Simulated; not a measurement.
Consider the redistribution: `OC(F)[SiH2][SiH3]` + `N[SiH2][SiH](O)S` → `O[SiH](S)[SiH2][SiH3]` + `N[SiH2]C(O)F`.

Isolated molecules relaxed with PBE0-D4/def2-TZVP; ΔE leaves out vibrations. CCSD(T)/CBS adds triple-zeta CCSD(T) − MP2 to the extrapolated MP2 energy (def2 sets, frozen cores). Functionals use def2-TZVPP. B3LYP here is the variant with VWN-RPA as its local correlation; programs differ in this. One conformer a species, not always the lowest.

```csv
species,B3LYP-D4 energy (Eh)
`OC(F)[SiH2][SiH3]`,-796.52564
`N[SiH2][SiH](O)S`,-1111.64436
`O[SiH](S)[SiH2][SiH3]`,-1346.96163
`N[SiH2]C(O)F`,-561.21709
```

Problem. Work out ΔE.

Solution. ΔE = (-1346.96163) + (-561.21709) − (-796.52564) − (-1111.64436) = -0.00872 Eh = -5.5 kcal/mol. CCSD(T)/CBS gives -5.8 kcal/mol.

Largest T1 diagnostic among the species: 0.013.

In def2-TZVPP, CCSD(T) changes the Hartree–Fock value by −2.2 kcal/mol (the triples alone add −0.4 kcal/mol) and MP2 changes it by −2.5 kcal/mol.

Wall-clock times of runs on species here (11 to 13 atoms): PBE0-D4/def2-TZVPP single point (4 runs), 2.8 to 6 s each; CCSD(T)/def2-TZVPP single point (4 runs), 3 to 7.5 min each. They ran on 4 threads of various AMD EPYC and Arm Neoverse processors. The hosts were shared with other jobs. The program was a development build.
